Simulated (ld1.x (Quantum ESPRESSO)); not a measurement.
# Building the RRKJ potential for Si (Z = 14) (LDA (PZ), scalar-relativistic).

ld1.x (Quantum ESPRESSO) 7.5 was run on this input:

```
&input
   title='Si', zed=14., rel=1, dft='PZ', iswitch=3,
   config='[Ne] 3s2 3p0',
   nld=2, rlderiv=1.85, eminld=-4.0, emaxld=5.0, deld=0.02
 /
 &inputp
   pseudotype=2, tm=.false., rho0=0.001, lloc=1,
   nlcc=.false.,
   file_pseudopw='Si.UPF', file_wfcaegen='ae.wfc', file_wfcncgen='nc.wfc', file_beta='beta', file_chi='chi'
 /
2
3S  1  0   2.00   0.00  1.70  1.70  0.0
3P  2  1   0.00   0.00  0.75  0.75  0.0
 &test
   configts(1)='3s2 3p0'
 /
```

Command:

```bash
ld1.x < Si.in > Si.out
```

The program printed (shortened: banner, matrices, multipoles, cross overlaps and the repeated all-electron block are left out):

```
[... start of the log left out ...]
     Encl =   -1358.727432 Ry,    -679.363716 Ha,  -18486.428478 eV
     Eh   =     244.170412 Ry,     122.085206 Ha,    3322.107689 eV
     Exc  =     -38.156698 Ry,     -19.078349 Ha,    -519.148330 eV

     normalization and overlap integrals

     s(1S/1S) =  1.000000  <r> =   0.1116  <r2> =    0.0168  r(max) =   0.0732
     s(2S/2S) =  1.000000  <r> =   0.5697  <r2> =    0.3880  r(max) =   0.4543
     s(2P/2P) =  1.000000  <r> =   0.5370  <r2> =    0.3641  r(max) =   0.3861
     s(3S/3S) =  1.000000  <r> =   1.9462  <r2> =    4.3423  r(max) =   1.6878
     s(3P/3P) =  1.000000  <r> =   2.2197  <r2> =    5.7067  r(max) =   1.8888

     ------------------------ End of All-electron run ------------------------

     --------------------- Generating NC pseudopotential ---------------------

      Generating local pot.: lloc=1, matching radius rcloc =   0.7500

      Wfc   3S  rcut= 1.709  Estimated cut-off energy=       15.28 Ry
      Using 4 Bessel functions for this wfc, rho(0) = 0.001
      This function has    0 nodes for 0 < r <    1.709

       Warning: n=1, l=0 expected 0 nodes, found 1
       Setting wfc to zero for this iteration
       (This warning will only be printed once per wavefunction)

     ------------------- End of pseudopotential generation -------------------

     Computing logarithmic derivative in   1.85375

 %%%%%%%%%%%%%%%%%%%%%%%%%%%%%%%%%%%%%%%%%%%%%%%%%%%%%%%%%%%%%%%%%%%%%%%%%%%%%%
     Error in routine run_pseudo (1):
     Errors in PS-KS equation
 %%%%%%%%%%%%%%%%%%%%%%%%%%%%%%%%%%%%%%%%%%%%%%%%%%%%%%%%%%%%%%%%%%%%%%%%%%%%%%

     stopping ...
```

The run stopped because the pseudo-atom solver did not find the valence states with the expected number of nodes, which is the usual sign of a ghost state.

The run took about 0.47 s on one core of a shared server CPU.
